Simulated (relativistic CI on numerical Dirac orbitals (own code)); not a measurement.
**Energy levels of Po XXXV**

These numbers are calculated, not measured: Dirac-Coulomb-Breit CI, orbitals from a KLI potential per configuration, model QED (radiative potential, 1s self-energy scaled to tabulated hydrogen-like ionisation energies), unscaled Slater integrals (own radial code, finite nucleus).

Configurations in the expansion (outside the closed core [Ar] 3d10 4p6): 4s²4d¹⁰4f⁴, 4s²4d¹⁰4f³5s, 4s²4d¹⁰4f³5p, 4s²4d¹⁰4f²5s², 4s²4d¹⁰4f²5s5p, 4s²4d¹⁰4f³5d, 4s4d¹⁰4f⁵, 4s²4d¹⁰4f²5p², 4s²4d¹⁰4f²5s5d, 4s²4d⁹4f³5s², 4s²4d¹⁰4f³5f, 4s²4d¹⁰4f³6s, 4s²4d¹⁰4f³6p. Levels of other configurations are missing.

The lowest level is 4s²4d¹⁰4f⁴ ⁵I4, with 64 % of that term; Hund's rules for 4s²4d¹⁰4f⁴ give ⁵I with J = 4, in agreement.

```
No.  Configuration  Term  J  E (cm⁻¹)   %  Landé g
  1     4s²4d¹⁰4f⁴    ⁵I  4       0.0  64    0.688
  2     4s²4d¹⁰4f⁴    ⁵I  5   41290.3  83    0.919
  3     4s²4d¹⁰4f⁴    ³F  2   46417.7  30    0.895
  4     4s²4d¹⁰4f⁴    ⁵I  6   67076.4  67    1.018
  5     4s²4d¹⁰4f⁴    ³G  4   74093.1  26    0.989
  6     4s²4d¹⁰4f⁴    ⁵F  1   77482.3  70    0.180
  7     4s²4d¹⁰4f⁴    ³K  7   80269.5  36    1.046
  8     4s²4d¹⁰4f⁴    ⁵F  3   88347.9  43    1.042
  9     4s²4d¹⁰4f⁴    ³K  8   88668.3  31    1.057
 10     4s²4d¹⁰4f⁴    ⁵G  2   92348.2  48    0.678
 11     4s²4d¹⁰4f⁴    ⁵G  3   96603.1  48    1.001
 12     4s²4d¹⁰4f⁴    ⁵S  2   99941.2  38    1.505
 13     4s²4d¹⁰4f⁴    ³G  5  112891.5  30    1.134
 14     4s²4d¹⁰4f⁴    ³K  6  113676.8  62    0.932
 15     4s²4d¹⁰4f⁴    ⁵I  7  123113.7  47    1.022
 16     4s²4d¹⁰4f⁴    ³P  0  123254.3  49         
 17     4s²4d¹⁰4f⁴    ⁵F  4  126296.3  56    1.218
 18     4s²4d¹⁰4f⁴    ⁵I  8  132051.8  42    1.067
 19     4s²4d¹⁰4f⁴    ⁵G  4  144194.4  53    1.015
 20     4s²4d¹⁰4f⁴    ⁵F  2  147306.4  41    1.092
 21     4s²4d¹⁰4f⁴    ³G  3  148935.1  48    0.919
 22     4s²4d¹⁰4f⁴    ⁵G  5  152930.8  28    1.193
 23     4s²4d¹⁰4f⁴    ³I  5  154900.9  42    1.047
 24     4s²4d¹⁰4f⁴    ³F  2  155621.6  32    1.189
 25     4s²4d¹⁰4f⁴    ³P  1  156365.2  40    1.124
 26     4s²4d¹⁰4f⁴    ³F  4  156644.7  31    1.141
 27     4s²4d¹⁰4f⁴    ⁵D  1  157485.9  46    1.389
 28     4s²4d¹⁰4f⁴    ³M  9  161587.2  67    1.040
 29     4s²4d¹⁰4f⁴    ³L  8  161611.5  66    1.007
 30     4s²4d¹⁰4f⁴    ⁵G  6  164053.9  42    1.183
```

Energies count from the lowest computed level.

The mean weight of the leading LS term, summed over parents, in these 30 levels is 47 %, and that of the leading jj configuration (from the same eigenvectors) 78 %, so the LS labels are nominal.

At this charge energies of transitions that change n are usually good to better than 1 %, and those within a shell (Δn = 0) to a few per cent. Terms inside the open d or f shell come out too wide with unscaled integrals, by 10 to 20 % near the neutral atom and by less at high charge.

LS names give the leading component of a level, which can be under half, so a name can repeat, a term be missing and a line seem to break the LS rules.

The calculation behind this took 2.3 s of wall time on one thread (processor not recorded).
